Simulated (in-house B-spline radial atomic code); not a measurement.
Orbital energies and mean radii along the 16-electron series, configuration [Ne] 3s2 3p4. The effective charge is n√(-2ε), a non-relativistic measure. Computed with an all-electron radial atomic-structure program (B-spline basis): Dirac-Hartree-Fock, average of the configuration, finite nuclei.

| ion | Z | energy of 3s1/2 (Eh) | mean radius of 3s1/2 (bohr) | energy of 3p1/2 (Eh) | mean radius of 3p1/2 (bohr) | energy of 2s1/2 (Eh) | mean radius of 2s1/2 (bohr) | effective charge of 3s1/2 |
| --- | --- | --- | --- | --- | --- | --- | --- | --- |
| Lu55+ | 71 | -216.31 | 0.19606 | -209.73 | 0.18476 | -548.14 | 0.0802 | 62.399 |
| Hf56+ | 72 | ? | ? | ? | ? | ? | ? | ? |
| Ta57+ | 73 | -232.03 | 0.18913 | -225.16 | 0.17806 | -586.9 | 0.077357 | 64.627 |
| W58+ | 74 | -240.14 | 0.18581 | -233.12 | 0.17484 | -606.92 | 0.075989 | 65.746 |
| Re59+ | 75 | ? | ? | ? | ? | ? | ? | ? |
| Os60+ | 76 | -256.88 | 0.17944 | -249.55 | 0.16868 | -648.27 | 0.073352 | 67.999 |
| Ir61+ | 77 | -265.51 | 0.17638 | -258.02 | 0.16572 | -669.63 | 0.07208 | 69.132 |
| Pt62+ | 78 | -274.32 | 0.17339 | -266.67 | 0.16283 | -691.46 | 0.070838 | 70.269 |
| Au63+ | 79 | -283.31 | 0.17048 | -275.5 | 0.16002 | -713.75 | 0.069624 | 71.411 |
| Hg64+ | 80 | -292.48 | 0.16765 | -284.52 | 0.15728 | -736.53 | 0.068437 | 72.558 |
| Tl65+ | 81 | -301.85 | 0.16488 | -293.71 | 0.1546 | -759.8 | 0.067276 | 73.71 |
| Pb66+ | 82 | -311.4 | 0.16217 | -303.1 | 0.15199 | -783.57 | 0.06614 | 74.868 |
| Bi67+ | 83 | -321.15 | 0.15953 | -312.68 | 0.14944 | -807.85 | 0.065028 | 76.03 |
| Po68+ | 84 | ? | ? | ? | ? | ? | ? | ? |
| At69+ | 85 | -341.24 | 0.15442 | -332.42 | 0.14452 | -858.01 | 0.062871 | 78.373 |
| Rn70+ | 86 | -351.58 | 0.15196 | -342.59 | 0.14213 | -883.89 | 0.061826 | 79.552 |

Fill in the row of Hf56+.

energy of 3s1/2 (Eh): -224.09; mean radius of 3s1/2 (bohr): 0.19254; energy of 3p1/2 (Eh): -217.37; mean radius of 3p1/2 (bohr): 0.18136; energy of 2s1/2 (Eh): -567.31; mean radius of 2s1/2 (bohr): 0.07876; effective charge of 3s1/2: 63.511.

Fill in the row of Re59+.

energy of 3s1/2 (Eh): -248.43; mean radius of 3s1/2 (bohr): 0.18258; energy of 3p1/2 (Eh): -241.25; mean radius of 3p1/2 (bohr): 0.17172; energy of 2s1/2 (Eh): -627.37; mean radius of 2s1/2 (bohr): 0.074654; effective charge of 3s1/2: 66.87.

Fill in the row of Po68+.

energy of 3s1/2 (Eh): -331.09; mean radius of 3s1/2 (bohr): 0.15695; energy of 3p1/2 (Eh): -322.45; mean radius of 3p1/2 (bohr): 0.14695; energy of 2s1/2 (Eh): -832.66; mean radius of 2s1/2 (bohr): 0.063938; effective charge of 3s1/2: 77.198.

How does the screening of 3s1/2 change?

Z less the effective charge goes from 8.60 at Z = 71 to 6.45 at Z = 86; as the effective charge is taken from the energy by the non-relativistic formula, relativistic binding enters this too.

Run times: 16 timed runs behind this took 0.3 to 0.6 s of wall time each (median 0.41 s), on one thread (processor not recorded).
